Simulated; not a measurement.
Ideal-gas functions of FH₅Si₃ (`F[SiH]1[SiH2][SiH2]1`) at 600 K and 1 bar, from a frequency run at PBE0-D4/def2-TZVP.

Molar mass 108.3 g/mol, point group Cs (symmetry number 1), electronic degeneracy 1, moments of inertia 111.064, 206.606, 281.456 u Å². Harmonic wavenumbers (cm⁻¹, unscaled): 120, 121, 264, 285, 334, 399, 470, 481, 558, 613, 621, 678, 774, 873, 887, 919, 2215, 2216, 2220, 2237, 2245.

Use S(trans) = R[1.5 ln M + 2.5 ln T − 1.1517]; rotational temperatures θ = 24.2544 K / I; S(rot) = R[ln(√π/σ · √(T³/θAθBθC)) + 1.5]; for each mode x = 1.438777 ν̃/T, S = R[x/(eˣ − 1) − ln(1 − e⁻ˣ)] and H = RT x/(eˣ − 1); 1 cm⁻¹ = 0.0119627 kJ/mol; R = 8.31446 J/(mol·K).

**Question.** By hand: the entropy, in J/(mol·K).

**Answer.** Translation 181.8. Rotation: θ = 0.2184, 0.1174, 0.0862 K, giving 122.4. Vibration, mode by mode: 18.70, 18.63, 12.25, 11.64, 10.38, 8.99, 7.75, 7.57, 6.49, 5.82, 5.73, 5.13, 4.27, 3.54, 3.45, 3.25, 0.26, 0.26, 0.26, 0.25, 0.24, in all 134.9. Electronic 0.0. Sum 439.1 J/(mol·K).

**Question.** By hand: H − E and G − E in kJ/mol, counted from the electronic energy.

**Answer.** Zero-point energy ½ × 19530 × 0.0119627 = 116.8; thermal vibration 42.6; translation, rotation and pV give 4 RT = 20.0. H − E = 179.4 kJ/mol, and G − E = 179.4 − 600 × 439.1/1000 = -84.1 kJ/mol.

Vibration gives 31 % of the entropy, 37.3 J/(mol·K) of it from the modes under 150 cm⁻¹: soft modes count most, and the harmonic formula is weakest for them.

Wall-clock times of runs on this molecule (9 atoms): PBE0-D4/def2-TZVP relaxation, 20 s; PBE0-D4/def2-TZVP vibrational analysis, 2.2 min. They ran on 2 threads of Arm Neoverse V2. The hosts were shared, so the times are rough. The program was a development build.
